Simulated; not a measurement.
The numbers below are computed, except where a source is named.
Sc V, configuration [Ne] 3s1 3p5 4s1 (not the ground configuration).

Code: a radial shooting solver on a logarithmic mesh with Libxc functionals. Model: Dirac Kohn-Sham, Wu-Cohen GGA, spin-unpolarised, spherical densities, point nucleus; open shells are shared between the two j in proportion to 2j + 1.

Energy parts (eV):
| part | energy |
|---|---|
| total | -20591.127 |
| kinetic | 20775.764 |
| electron-nucleus | -47894.143 |
| Hartree | 7519.869 |
| exchange-correlation | -992.616 |

Orbitals (lengths in bohr, moments of r in powers of bohr; r(90%) holds 90 % of the orbital's charge):
[
 {"orbital": "1s1/2", "occ.": "2", "eigenvalue (eV)": "-4465.431", "<1/r>": "20.76", "r(90%)": "0.130", "small-component weight": "5.64e-03"},
 {"orbital": "2s1/2", "occ.": "2", "eigenvalue (eV)": "-542.7358", "<1/r>": "4.310", "r(90%)": "0.534", "small-component weight": "9.67e-04"},
 {"orbital": "2p1/2", "occ.": "2", "eigenvalue (eV)": "-460.3793", "<1/r>": "4.242", "r(90%)": "0.503", "small-component weight": "9.47e-04"},
 {"orbital": "2p3/2", "occ.": "4", "eigenvalue (eV)": "-455.7178", "<1/r>": "4.193", "r(90%)": "0.507", "small-component weight": "9.38e-04"},
 {"orbital": "3s1/2", "occ.": "1", "eigenvalue (eV)": "-114.0974", "<1/r>": "1.392", "r(90%)": "1.50", "small-component weight": "2.22e-04"},
 {"orbital": "3p1/2", "occ.": "1.66667", "eigenvalue (eV)": "-92.0174", "<1/r>": "1.297", "r(90%)": "1.60", "small-component weight": "1.99e-04"},
 {"orbital": "3p3/2", "occ.": "3.33333", "eigenvalue (eV)": "-91.3872", "<1/r>": "1.287", "r(90%)": "1.60", "small-component weight": "1.97e-04"},
 {"orbital": "3d3/2", "occ.": "0", "eigenvalue (eV)": "-57.8593", "<1/r>": "1.080", "r(90%)": "1.82", "small-component weight": "1.42e-04"},
 {"orbital": "3d5/2", "occ.": "0", "eigenvalue (eV)": "-57.7928", "<1/r>": "1.078", "r(90%)": "1.83", "small-component weight": "1.42e-04"},
 {"orbital": "4s1/2", "occ.": "1", "eigenvalue (eV)": "-39.1834", "<1/r>": "0.5686", "r(90%)": "3.43", "small-component weight": "6.34e-05"},
 {"orbital": "4p1/2", "occ.": "0", "eigenvalue (eV)": "-32.9741", "<1/r>": "0.5199", "r(90%)": "3.76", "small-component weight": "5.57e-05"},
 {"orbital": "4p3/2", "occ.": "0", "eigenvalue (eV)": "-32.8425", "<1/r>": "0.5175", "r(90%)": "3.77", "small-component weight": "5.54e-05"},
 {"orbital": "5s1/2", "occ.": "0", "eigenvalue (eV)": "-19.2211", "<1/r>": "0.3077", "r(90%)": "6.25", "small-component weight": "2.91e-05"},
 {"orbital": "4f5/2", "occ.": "0", "eigenvalue (eV)": "-17.8050", "<1/r>": "0.3424", "r(90%)": "4.97", "small-component weight": "2.51e-05"},
 {"orbital": "4f7/2", "occ.": "0", "eigenvalue (eV)": "-17.8039", "<1/r>": "0.3424", "r(90%)": "4.98", "small-component weight": "2.51e-05"}
]

The highest occupied level is 4s1/2 at -39.183 eV. The configuration is held as typed, so some empty levels lie below it. Summed over all electrons, <r^2> = 15.15 bohr^2, which gives a Langevin (diamagnetic) susceptibility term of -12 x 10^-6 cm^3/mol.

Run on one thread of a shared host, so times are rough (Arm Neoverse V2): 0.09 s of CPU time, 0.09 s wall, 13 iterations on 2476 mesh points.
